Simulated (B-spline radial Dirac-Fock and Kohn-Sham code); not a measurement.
Hs¹⁴⁺: scattering cross sections and density moments

System: Hs¹⁴⁺, configuration [Rn] 5f8 (tabulated as the ground configuration, which this calculation does not bear out).

Level of theory: Dirac-Fock orbitals of the configuration average with a finite nucleus; a radial B-spline solver.

* Sum of ⟨r⟩: 35.74 bohr
* Sum of ⟨r²⟩: 24.55 bohr²
* Sum of ⟨1/r⟩: 1068.4 per bohr
* Langevin diamagnetic susceptibility: -19.4 × 10⁻⁶ cm³/mol
* Lamb shielding (α²/3)Σ⟨1/r⟩: 18960 ppm

Coherent scattering is the Thomson cross section weighted by f₀², without anomalous dispersion; incoherent scattering is Klein-Nishina weighted by S. The Lamb formula is the non-relativistic shielding expression. Electron correlation is left out. A dash stands where the photon energy is too low for the impulse approximation behind that column.

```
hν (keV)  coherent (b)  incoherent (b)  incoherent per electron (b)
       1          5806               –                            –
  8.0478          3482           9.819                        0.104
 17.4793          1765           19.57                        0.208
      20          1524           21.51                        0.229
      30         924.6           27.05                        0.288
     100         152.8           36.26                        0.386
     200         47.29           33.98                        0.362
    1000         2.469           19.50                        0.207
```

Incoherent scattering overtakes coherent scattering between 200 and 1000 keV.
